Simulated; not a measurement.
All numbers were calculated with an electronic-structure code.

Basis-set series for C4H11CdN (`C[CH2][Cd][N](C)C`). Charge 0, multiplicity 1. Cd: def2 effective core potential. The structure was optimised at the PBE0-D4/def2-TZVP level. It is one conformer, not always the lowest.

Cartesian coordinates in Å:
```
C 1.4084 -3.0095 0.3766
C 0.9895 -1.9252 1.3620
Cd 0.1318 -0.2062 0.4976
N -0.6978 1.4738 -0.2344
C 0.0789 2.5571 -0.7652
C -2.0726 1.5524 -0.6370
H 1.8459 -3.8715 0.8931
H 2.1556 -2.6503 -0.3356
H 0.5631 -3.3821 -0.2076
H 0.2620 -2.3165 2.0790
H 1.8469 -1.5888 1.9519
H 0.0864 2.5850 -1.8701
H 1.1207 2.5027 -0.4357
H -0.3129 3.5335 -0.4318
H -2.6628 0.7363 -0.2100
H -2.5367 2.4952 -0.2996
H -2.2065 1.5140 -1.7335
```

```
functional       basis  functions  energy (Eh)  HOMO (eV)  LUMO (eV)
   PBE0-D4  def2-TZVPP        365   -381.34942      -5.27      -0.19
   PBE0-D4  def2-QZVPP        703   -381.36565      -5.30      -0.36
   ωB97M-V  def2-TZVPP        365   -381.42247      -7.57       1.15
   ωB97M-V  def2-QZVPP        703   -381.43846      -7.59       0.73
```

(1) Give the rows for def2-SVP. (Best estimate.)

## Answers

(1) The calculation gave: 
```tsv
functional	basis	functions	energy (Eh)	HOMO (eV)	LUMO (eV)
PBE0-D4	def2-SVP	156	-381.07349	-5.18	-0.10
ωB97M-V	def2-SVP	156	-381.13100	-7.46	1.22
```

Positive LUMOs are unbound and depend on the basis.

Wall-clock times of runs on this molecule (17 atoms): PBE0-D4/def2-SVP single point, 1.8 s; PBE0-D4/def2-TZVPP single point, 2.3 s; wB97M-V/def2-SVP single point, 2.7 s; PBE0-D4/def2-QZVPP single point, 3.1 s; wB97M-V/def2-TZVPP single point, 6 s; PBE0-D4/def2-TZVP relaxation, 66 s. They ran on one NVIDIA H100 GPU, with 2 threads (processor not recorded). Some GPUs were shared, and the program was a development build.
